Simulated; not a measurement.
Reactions of `[F][Ga]([SiH3])[Cl]`.

Program: an electronic-structure code. Geometries: PBE0-D4/def2-TZVP. ΔE: electronic, gas phase. CCSD(T)/CBS adds triple-zeta CCSD(T) − MP2 to the extrapolated MP2 energy (def2 sets, frozen cores). This one scheme is used for every species. For Ga, Se outer-core shells are correlated without core-valence functions, which leaves a few kJ/mol of doubt a bond. Scalar relativity is left out up to krypton. Each species was taken in one conformer, which may not be the lowest.

Q: Order these by ΔE at CCSD(T)/CBS, lowest first. (An estimate is asked.)
A. `[F][Ga]([SiH3])[Cl]` + HCl → `[SiH3][Ga]([Cl])[Cl]` + H–F
B. `[F][Ga]([SiH3])[Cl]` + `O=C/C=C\O` → `[F][Ga-]1([Cl])[O]C=CC=[O+]1` + SiH₄
C. `[F][Ga]([SiH3])[Cl]` + `B[Se][SiH2]F` → `B[Se][SiH2][SiH3]` + `[F][Ga]([F])[Cl]`
D. `[F][Ga]([SiH3])[Cl]` + `N[SiH3]` → `N[SiH2][Ga]([F])[SiH3]` + HCl
E. `[F][Ga]([SiH3])[Cl]` + `[F][AlH][CH2]CCl` → `[SiH3][AlH][CH2]CCl` + `[F][Ga]([F])[Cl]`
F. `[F][Ga]([SiH3])[Cl]` + NH₃ → `[NH2][Ga]([F])[Cl]` + SiH₄
G. `[F][Ga]([SiH3])[Cl]` + `CCO` → `CC[O][Ga]([F])[Cl]` + SiH₄
H. `[F][Ga]([SiH3])[Cl]` + `C#CO` → `C#CO[SiH3]` + `[F][GaH][Cl]`

A: B (-132.5 kJ/mol), H (-59.5 kJ/mol), A (-34.5 kJ/mol), G (-18.1 kJ/mol), F (-9.0 kJ/mol), C (+96.8 kJ/mol), D (+118.2 kJ/mol), E (+158.5 kJ/mol).

Largest T1 diagnostic: 0.018, for `O=C/C=C\O`.

Wall-clock times of runs on species here: PBE0-D4/def2-TZVP vibrational analysis (18 runs), 1.2 s to 4.3 min each. They ran on 2 to 4 threads of various AMD EPYC, Arm Neoverse and Intel Xeon processors (where recorded), plus one NVIDIA H100 GPU for 3 of the runs. Some shared hosts and GPUs; development build.
